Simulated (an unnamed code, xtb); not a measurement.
Saddle height: GFN2-xTB against PBE0 for 8 period-3 main-group species (kcal/mol; each level at its own relaxed geometries; xtb for GFN2-xTB; the unnamed code for the rest; where no basis is named, def2-TZVP; DFT functionals carry a dispersion term only where D3 is named).

| species | quantity | GFN2-xTB | PBE | PBE0 | GFN2-xTB − PBE0 |
|---|---|---|---|---|---|
| SiCl2(CH3)2, singlet | Cs saddle (tetrahedral; mode on H atoms) above the C2v minimum | 0.6 | 1.4 | 1.5 | -1.0 |
| SiF3(CH3), singlet | C3v saddle (tetrahedral; mode on H atoms) above the C3v minimum | 0.2 | 1.0 | 1.1 | -0.8 |
| SiH(CH3)3, singlet | Cs saddle (tetrahedral; mode on H atoms) above the C3v minimum | 0.7 | 1.4 | 1.4 | -0.7 |
| CH7FSi2 (SMILES FC[SiH2][SiH3]), singlet | Cs saddle (; mode on H atoms) above the C1 minimum | 0.6 | 1.1 | 1.1 | -0.5 |
| C2H7FSi (SMILES FCC[SiH3]), singlet | Cs saddle (; mode on H atoms) above the Cs minimum | 1.1 | 1.3 | 1.3 | -0.3 |
| C3H12Si2 (SMILES CC(C)([SiH3])[SiH3]), singlet | Cs saddle (; mode on H atoms) above the C2v minimum | 1.8 | 1.9 | 1.9 | -0.1 |
| CH5NSi2 (SMILES [SiH3]C1=N[SiH2]1), singlet | Cs saddle (; mode on H atoms) above the Cs minimum | 0.7 | 0.9 | 0.9 | -0.1 |
| CH2(SiH3)2, singlet | Cs saddle (tetrahedral; mode on H atoms) above the C2v minimum | 1.1 | 1.0 | 1.0 | +0.1 |

Over these rows GFN2-xTB lies above PBE0 in 1 and below it in 7. Mean signed difference -0.43 kcal/mol (median -0.39), mean absolute 0.45 kcal/mol. Range: -1.0 (SiCl2(CH3)2, singlet) to +0.1 (CH2(SiH3)2, singlet); nearest: CH2(SiH3)2, singlet; C3H12Si2 (SMILES CC(C)([SiH3])[SiH3]), singlet; CH5NSi2 (SMILES [SiH3]C1=N[SiH2]1), singlet.

Energies are electronic, between relaxed structures, without zero-point terms. PBE0 is itself an approximate functional, so these are differences between two approximations. How the rows were picked: each rests on the lowest structure that PBE0 found for a species, and only if it has the bonds drawn (isomer and cluster sets apart). 55 such values of this class stand on points that pass the checks (modes over 15 cm⁻¹, clear bonding, no singlet with degenerate open orbitals and, where defined, T1 under 0.022 for singlets or 0.03 for open shells and <S²> within 0.1 of the pure value); species with a large T1 in CCSD(T) are not taken. For 26 of them GFN2-xTB reaches like points (same bonds, angles within 12°, torsions within 30°, angle sums at three-coordinate atoms within 8°) that pass too; the other 29 are left out, so the spread may be understated. These 8, one a species, are a random draw from those not tabulated elsewhere. Differences are taken before rounding.
